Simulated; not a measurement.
`BCB(C)C` at its PBE0-D4/def2-TZVP geometry, where that method's forces vanish. The species carries charge 0 and has multiplicity 1.

```tsv
atom	x (Å)	y (Å)	z (Å)
B1	-0.696	-1.946	-0.278
C2	-1.199	-0.489	-0.333
B3	0.052	0.414	0.030
C4	0.100	1.128	1.423
C5	1.231	0.583	-0.986
H6	-0.051	-2.401	-1.179
H7	-0.886	-2.632	0.687
H8	-2.031	-0.291	0.345
H9	-1.447	-0.234	-1.371
H10	-0.516	2.035	1.335
H11	1.096	1.456	1.730
H12	-0.355	0.541	2.226
H13	1.020	0.254	-2.005
H14	1.613	1.609	-1.007
H15	2.068	-0.027	-0.616
```

(1) For each bond, give half the difference of the two atoms' forces along it (eV/Å; positive pushes the atoms apart) under PBE-D4, r2SCAN-D4, B3LYP-D4, ωB97M-V in def2-TZVPP. (Estimate.)

Results:

(1) The calculation gave: 
| bond | length (Å) | PBE-D4 | r2SCAN-D4 | B3LYP-D4 | ωB97M-V |
| --- | --- | --- | --- | --- | --- |
| B1–C2 | 1.542 | -0.05 | 0.02 | 0.11 | 0.12 |
| B1–H6 | 1.199 | 0.06 | -0.03 | -0.11 | -0.11 |
| B1–H7 | 1.199 | 0.07 | -0.03 | -0.12 | -0.12 |
| C2–B3 | 1.585 | 0.06 | 0.06 | 0.03 | 0.02 |
| C2–H8 | 1.092 | 0.10 | -0.02 | -0.03 | -0.06 |
| C2–H9 | 1.097 | 0.13 | -0.01 | -0.05 | -0.07 |
| B3–C4 | 1.566 | -0.06 | 0.00 | 0.03 | 0.06 |
| B3–C5 | 1.565 | -0.09 | -0.02 | 0.04 | 0.07 |
| C4–H10 | 1.100 | 0.14 | 0.00 | -0.04 | -0.05 |
| C4–H11 | 1.093 | 0.13 | -0.01 | -0.04 | -0.07 |
| C4–H12 | 1.094 | 0.12 | -0.01 | -0.04 | -0.05 |
| C5–H13 | 1.091 | 0.11 | -0.02 | -0.04 | -0.06 |
| C5–H14 | 1.095 | 0.13 | 0.00 | -0.04 | -0.06 |
| C5–H15 | 1.100 | 0.15 | 0.00 | -0.04 | -0.06 |

B3LYP here is the variant with VWN-RPA as its local correlation; programs differ in this.

Results of the Gaussian-basis code of the program.

Wall-clock times of runs on this molecule (15 atoms): PBE-D4/def2-TZVPP single point, 3 s; PBE0-D4/def2-TZVPP single point, 3.4 s; r2SCAN-D4/def2-TZVPP single point, 5.5 s; B3LYP-D4/def2-TZVPP single point, 6 s; wB97M-V/def2-TZVPP single point, 14 s; PBE0-D4/def2-TZVP relaxation, 1.7 min. They ran on 4 threads of Arm Neoverse V1. The hosts were shared with other jobs. The program was a development build.
